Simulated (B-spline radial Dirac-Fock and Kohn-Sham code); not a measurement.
**Bk⁺: photoemission with 1000 eV photons**

System: Bk⁺, configuration [Rn] 5f8 7s2 (not the ground configuration).

Method: independent-particle photoionisation in a Dirac-Hartree-Slater potential with a Latter tail, all multipoles, thresholds from Dirac-Fock ΔSCF. Computed with an atomic code on a B-spline grid. The asymmetry parameter β is from the dipole term alone. Kinetic energies are from the vacuum level. Open shells are spread statistically over j, without multiplet splitting.

The last column is dσ/dΩ = σ/(4π) · [1 − (β/2) P₂(cos θ)] at θ = 0° from the beam of unpolarised light.

```
subshell  electrons  binding (eV)  kinetic (eV)  σ (kb)      β  dσ/dΩ (kb/sr)
   4d3/2          4         978.4         21.56     197   0.77           9.59
   4d5/2          6         921.8         78.16     360  -0.26           32.3
   4f5/2          6         531.6         468.4     974   0.52           57.3
   4f7/2          8         516.7         483.3       ?      ?              ?
      5s          2         423.9         576.1    18.9   1.25          0.564
   5p1/2          2         346.6         653.4    13.5   0.60          0.754
   5p3/2          4         269.0         731.0    65.2   0.85           2.99
   5d3/2          4         153.3         846.7    64.2   0.57           3.66
   5d5/2          6         141.6         858.4     100   0.98           4.07
   5f5/2       3.43         20.25         979.8    48.6   0.90           2.13
   5f7/2       4.57         18.67         981.3    61.7   0.93           2.62
      6s          2         74.83         925.2    4.55   1.38          0.112
   6p1/2          2         49.40         950.6    2.93   0.91          0.127
   6p3/2          4         36.04         964.0    11.0   1.01          0.432
      7s          2         12.07         987.9   0.562   1.40         0.0133
```

Question: What are σ and β for 4f7/2?

Answer: σ = 1270 kb, the largest of all subshells and 40 % of the total, and β = 0.57, which gives dσ/dΩ = 72.5 kb/sr.
